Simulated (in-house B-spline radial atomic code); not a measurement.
Ionising U VIII (U7+) with different functionals

Computed with an all-electron radial atomic-structure program (B-spline basis): scalar-relativistic (spin-free X2C) Hamiltonian, Fermi nucleus of rms radius 5.8571 fm, spin-polarised at highest spin, spherical fractional occupations for the functionals, the average over the highest-spin determinants for Hartree-Fock. The ionisation energy is the difference of two self-consistent energies, [Xe] 4f14 5d10 6s2 6p5 → [Xe] 4f14 5d10 6s2 6p4, without Breit or QED terms; ε is the level of the shell that loses the electron (its least bound occupied spin orbital). There is no spin-orbit coupling in this Hamiltonian.

Hybrids are left out here: with spherical fractional occupations of an open shell their exact exchange keeps a self-interaction that integer-occupation calculations don't have.

```csv
method,rung,ΔSCF (eV),-ε(6p) (eV)
Hartree-Fock,Hartree-Fock,104.55,104.99
LDA VWN5,LDA,?,?
LDA PW92,LDA,106.38,99.68
LDA exchange-only,LDA,104.49,97.87
PBE,GGA,105.87,99.27
PBEsol,GGA,?,?
BLYP,GGA,105.75,99.09
RPBE,GGA,105.74,99.19
PW91,GGA,106.00,99.38
BP86,GGA,106.07,99.45
AM05,GGA,106.00,99.40
OLYP,GGA,105.84,99.37
TPSS,meta-GGA,105.82,99.29
SCAN,meta-GGA,105.89,99.58
r2SCAN,meta-GGA,105.86,99.50
revTPSS,meta-GGA,105.83,99.34
```

Q: What does LDA VWN5 give?

A: ΔSCF 106.38 eV, and -ε(6p) = 99.69 eV.

Q: What does PBEsol give?

A: ΔSCF 105.98 eV, and -ε(6p) = 99.37 eV.

Q: How do they compare with the NIST value?

A: NIST lists 101 eV ± 2.1 (tabulated theory, ground level to ground level). Errors run from +3.49 to +5.38 eV. The correlated functionals all miss on the same side by more than they spread, so the cause is common to them (spin-orbit coupling, Breit-QED terms, multiplet and fine-structure energies, or a listed next ion that isn't the cheapest removal here) and closeness doesn't rank the functionals. Hartree-Fock also lacks correlation.

Cost: 16 timed runs behind this took 0.4 to 0.77 s of wall time each (median 0.43 s), on one thread (processor not recorded).
